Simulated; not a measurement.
Task: The table gives one normalised radial function P(r) = r R(r) of No8+ in [Rn] 5f8 (r in bohr). Calculated with a radial shooting solver on a logarithmic mesh with Libxc functionals: scalar-relativistic Kohn-Sham, PBEsol, spin-polarised, spherical densities, finite nucleus; open shells are filled with parallel spins first (spin-orbit coupling, left out, can overturn this in heavy ions); Fermi nuclear charge, rms radius 5.9 fm (estimated from 0.836 A^(1/3) + 0.57 fm).

r	P
0.0007593	0.0907
0.001013	0.1064
0.00134	0.1227
0.001787	0.1397
0.002384	0.1550
0.003179	0.1659
0.00424	0.1683
0.005656	0.1565
0.007483	0.1253
0.009981	0.0672
0.01331	-0.0184
0.01775	-0.1214
0.02368	-0.2132
0.03158	-0.2445
0.04212	-0.1616
0.05574	0.0380
0.07434	0.2715
0.09915	0.3291
0.1322	0.0584
0.1764	-0.3611
0.2352	-0.4220
0.3113	0.0910
0.4151	0.6398
0.5537	0.3911
0.7385	-0.5291
0.985	-1.1420
1.314	-0.9740
1.738	-0.4673
2.318	-0.1180
3.092	-0.0140
4.124	-0.0006

Which n and l does it have? It may be an empty orbital.

Result: n = 6, l = 0: the number of nodes gives n - l - 1 = 5, the rise at small r (about r^(l+1), flatter next to the nucleus through relativity) gives l, and the extent must fit the shell. The curve is that of 6s down; the table hardly tells the two spins apart. 6s down: eigenvalue -183.02 eV, 5 radial nodes at r = 0.0126, 0.0533, 0.138, 0.300, 0.632 bohr, <r> = 1.12 bohr, 90 % of the charge inside 1.57 bohr.

Run time: the run behind this took 6.2 s on one thread (processor not recorded).
